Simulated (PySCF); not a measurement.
**C₆ coefficients of unlike pairs at PBE**

Calculated with PySCF 2.14 from the dipole response of each species, C₆(A,B) = (3/π) ∫ α_A(iu) α_B(iu) du, in atomic units, from isotropic polarisabilities. For ions this is the dispersion term alone; charge-induced terms of lower order in 1/R come first.

```json
{"species": "Rn(2+)", "configuration": "[Xe] 4f14 5d10 6s2 6p4 (3P)", "basis": "aug-cc-pV5Z-PP with ECP60MDF (8s8p6d4f3g2h)", "relativity": "core potential", "α (bohr³)": "15.51", "C₆ (like pair)": "131.7"}
{"species": "Si(2+)", "configuration": "[Ne] 3s2 (1S)", "basis": "dyall-av3z (19s12p3d2f)", "relativity": "none", "α (bohr³)": "11.66", "C₆ (like pair)": "39.64"}
{"species": "B(2+)", "configuration": "[He] 2s1 (2S)", "basis": "x2c-QZVPPall with one added diffuse shell each of s, p, d, f type (8s5p4d3f1g)", "relativity": "spin-free X2C", "α (bohr³)": "6.947", "C₆ (like pair)": "9.204"}
{"species": "Ru(3+)", "configuration": "[Kr] 4d5 (6S)", "basis": "aug-cc-pwCVDZ-PP with ECP28MDF (6s6p5d3f)", "relativity": "core potential", "α (bohr³)": "5.151", "C₆ (like pair)": "23.50"}
```

Problem. Estimate C₆ for Ru(3+) with B(2+).

Solution. The integral gives 11.54. The combination rule 2 C_A C_B / (C_A α_B/α_A + C_B α_A/α_B) gives 11.23 and the geometric mean 14.71.

No spin-orbit coupling is included, so Rn(2+), close to jj coupling, stand for model states.

The other pairs:

| pair | C₆ |
| --- | --- |
| B(2+), Rn(2+) | 30.88 |
| Ru(3+), Rn(2+) | 54.30 |
| B(2+), Si(2+) | 18.76 |
| Ru(3+), Si(2+) | 26.21 |
| Si(2+), Rn(2+) | 68.38 |
